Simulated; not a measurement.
Q: Ionisation of the nobelium ion No2+, [Rn] 5f14, to [Rn] 5f13 as the strength of local exchange is varied. Calculated with a radial shooting solver on a logarithmic mesh with Libxc functionals: Dirac Kohn-Sham, Slater X-alpha exchange (alpha = 2/3 is LDA exchange), no correlation, spin-unpolarised, spherical densities, finite nucleus; Fermi nuclear charge, rms radius 5.9 fm (estimated from 0.836 A^(1/3) + 0.57 fm).

| alpha | E(No2+) (hartree) | exchange (hartree) | IE (eV) | -e of the level emptied (eV) | <r> of it (bohr) |
|---|---|---|---|---|---|
| 0.582 | -36659.9604 | -482.6200 | 24.843 | 16.493 (5f7/2) | 1.097 |
| 0.646 | -36713.0734 | -536.5280 | 26.418 | 17.881 (5f7/2) | 1.082 |
| 0.667 | -36730.5192 | -554.2524 | 26.946 | 18.349 (5f7/2) | 1.077 |
| 0.825 | -36862.0633 | -688.1738 | 31.098 | 22.074 (5f7/2) | 1.045 |
| 1.006 | -37013.3740 | -842.8160 | 36.224 | 26.747 (5f7/2) | 1.012 |
| x | -36999.1344 | -828.2360 | 35.727 | 26.290 (5f7/2) | 1.015 |

Which alpha was used in the last row?

A: alpha = 0.989. NIST Atomic Spectra Database: 25.8 +/- 0.4 eV (semi-empirical). The Delta-SCF value meets it near alpha = 0.62. Spin polarisation and multiplet splitting are left out, so open shells lie too high by an amount that depends on their filling. Sharing an open shell by 2j + 1 raises it above the true ground level by a part of the spin-orbit splitting, which enters the differences from NIST.

Beside tabulated values, note that spin-unpolarised runs miss the spin-polarisation part of the exchange energy of open shells.

Cost: 12 timed runs behind this took 0.25 to 0.27 s of wall time each (median 0.25 s), on one thread (processor not recorded).
